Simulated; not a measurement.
Neutral hassium, configuration [Rn] 5f14 6d6 7s2 (the NIST ground configuration).

All-electron calculation, Dirac Kohn-Sham, RPBE, spin-unpolarised, spherical densities, finite nucleus; open shells are shared between the two j in proportion to 2j + 1; Fermi nuclear charge, rms radius 5.97 fm (estimated from 0.836 A^(1/3) + 0.57 fm). Program: a radial shooting solver on a logarithmic mesh with Libxc functionals.

Energy parts (eV):
part                       energy
total                 -1166344.44
kinetic                1601364.34
electron-nucleus      -3171303.61
Hartree                 421388.34
exchange-correlation    -17793.51

Orbitals (lengths in bohr, moments of r in powers of bohr; <r^-3> diverges for s and p1/2; r(max) is where P^2 peaks; r(90%) holds 90 % of the orbital's charge):
| orbital | occ. | eigenvalue (eV) | <r^-3> | r(90%) | r(max) | small-component weight |
|---|---|---|---|---|---|---|
| 1s1/2 | 2 | -173477.8 | - | 0.0199 | 0.005810 | 1.88e-01 |
| 2s1/2 | 2 | -34623.33 | - | 0.0695 | 0.03715 | 4.59e-02 |
| 2p1/2 | 2 | -33672.19 | - | 0.0589 | 0.02481 | 4.64e-02 |
| 2p3/2 | 4 | -24840.73 | 64350 | 0.0759 | 0.03611 | 3.59e-02 |
| 3s1/2 | 2 | -9173.391 | - | 0.169 | 0.1064 | 1.61e-02 |
| 3p1/2 | 2 | -8714.061 | - | 0.161 | 0.09710 | 1.61e-02 |
| 3p3/2 | 4 | -6596.948 | 17180 | 0.193 | 0.1191 | 1.30e-02 |
| 3d3/2 | 4 | -5877.146 | 3104 | 0.171 | 0.09031 | 1.29e-02 |
| 3d5/2 | 6 | -5498.883 | 2133 | 0.179 | 0.09580 | 1.22e-02 |
| 4s1/2 | 2 | -2558.670 | - | 0.351 | 0.2356 | 6.19e-03 |
| 4p1/2 | 2 | -2337.013 | - | 0.349 | 0.2300 | 6.11e-03 |
| 4p3/2 | 4 | -1742.975 | 4945 | 0.407 | 0.2706 | 4.91e-03 |
| 4d3/2 | 4 | -1396.887 | 867.7 | 0.405 | 0.2566 | 4.69e-03 |
| 4d5/2 | 6 | -1297.270 | 575.7 | 0.420 | 0.2673 | 4.43e-03 |
| 4f5/2 | 6 | -842.0483 | 154.5 | 0.405 | 0.2199 | 4.08e-03 |
| 4f7/2 | 8 | -813.2093 | 140.9 | 0.412 | 0.2244 | 3.97e-03 |
| 5s1/2 | 2 | -633.1837 | - | 0.688 | 0.4722 | 2.28e-03 |
| 5p1/2 | 2 | -536.5062 | - | 0.707 | 0.4780 | 2.17e-03 |
| 5p3/2 | 4 | -372.0679 | 1360 | 0.826 | 0.5558 | 1.69e-03 |
| 5d3/2 | 4 | -231.0705 | 211.9 | 0.899 | 0.5785 | 1.46e-03 |
| 5d5/2 | 6 | -207.3315 | 137.5 | 0.938 | 0.6013 | 1.36e-03 |
| 5f5/2 | 6 | -44.8200 | 25.04 | 1.21 | 0.6644 | 9.12e-04 |
| 5f7/2 | 8 | -40.3330 | 22.30 | 1.25 | 0.6781 | 8.72e-04 |
| 6s1/2 | 2 | -103.7040 | - | 1.45 | 0.9562 | 6.23e-04 |
| 6p1/2 | 2 | -71.2136 | - | 1.59 | 1.014 | 5.30e-04 |
| 6p3/2 | 4 | -40.7983 | 231.6 | 1.97 | 1.217 | 3.53e-04 |
| 6d3/2 | 2.4 | -6.3482 | 18.31 | 3.07 | 1.540 | 1.67e-04 |
| 6d5/2 | 3.6 | -4.4314 | 10.50 | 3.43 | 1.647 | 1.38e-04 |
| 7s1/2 | 2 | -7.6601 | - | 4.11 | 2.357 | 7.99e-05 |
| 7p1/2 | 0 | -2.4035 | - | 5.95 | 2.934 | 4.01e-05 |

The highest occupied level is 6d5/2 at -4.431 eV. The electron density at the nucleus is 2.462e+07 e/bohr^3. The density falls to 0.001 e/bohr^3 at r = 4.64 bohr.

Run time: the calculation behind this took 0.23 s of wall time on one thread (processor not recorded).
